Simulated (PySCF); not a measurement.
C₃H₅GeNO, SMILES C=[CH][Ge@@H]1[N]=C[O]1. Atoms are numbered in the order given.

```xyz
11

C     -2.4025    -0.5444    -0.2210
C     -1.7131     0.5867    -0.0402
Ge     0.1751     0.5073     0.2945
N      1.3945     0.1584    -1.1001
C      1.4474    -1.0290    -0.6148
O      0.6905    -1.3054     0.4667
H     -1.9105    -1.5226    -0.1906
H     -3.4834    -0.5376    -0.3987
H     -2.2224     1.5569    -0.0612
H      0.6727     1.3796     1.4564
H      2.0635    -1.8555    -1.0062
```
Charge 0, spin multiplicity 1.

The structure is a stationary point at PBE0-D3(BJ)/def2-SVP. The structure was generated by enumeration; whether it is a known compound was not checked. Other conformers were not sampled.

Computed with TDDFT-PBE/def2-SVPD (PySCF).

Vertical excitations. Isolated molecule, no solvent.

### Question
List the lowest excited states. (The exact figures need the calculation; the answer reports its results.)

### Answer

| state | energy (eV) | λ (nm) | f | main pairs |
|---|---|---|---|---|
| S1 | 3.90 | 318 | 0.025 | HOMO→LUMO 98 % |
| S2 | 4.08 | 304 | 0.002 | HOMO−1→LUMO 99 % |
| S3 | 5.08 | 244 | 0.003 | HOMO→LUMO+1 95 % |
| S4 | 5.36 | 232 | 0.001 | HOMO→LUMO+2 69 %, HOMO−1→LUMO+1 22 % |
| S5 | 5.40 | 230 | 0.002 | HOMO−1→LUMO+1 65 %, HOMO→LUMO+2 26 % |
| S6 | 5.69 | 218 | 0.013 | HOMO−3→LUMO 72 %, HOMO−2→LUMO 16 % |
| S7 | 5.95 | 208 | 0.046 | HOMO−2→LUMO 39 %, HOMO−3→LUMO 24 %, HOMO−4→LUMO 21 %, HOMO−2→LUMO+1 10 % |
| S8 | 6.11 | 203 | 0.024 | HOMO→LUMO+3 76 %, HOMO−1→LUMO+2 16 % |
| S9 | 6.22 | 199 | 0.006 | HOMO−1→LUMO+3 32 %, HOMO−1→LUMO+2 22 %, HOMO→LUMO+3 13 %, HOMO−1→LUMO+4 11 % |
| S10 | 6.24 | 199 | 0.014 | HOMO−4→LUMO 58 %, HOMO−2→LUMO+1 22 %, HOMO−2→LUMO 10 % |
| T1 | 3.60 | 345 | 0 | HOMO→LUMO 97 % |
| T2 | 3.97 | 313 | 0 | HOMO−1→LUMO 98 % |
| T3 | 4.37 | 284 | 0 | HOMO−2→LUMO 83 % |
| T4 | 4.78 | 259 | 0 | HOMO−1→LUMO+2 64 %, HOMO−1→LUMO+1 21 % |
Triplets are in the Tamm–Dancoff approximation, which puts them higher than full response would, so one can lie above its singlet here.
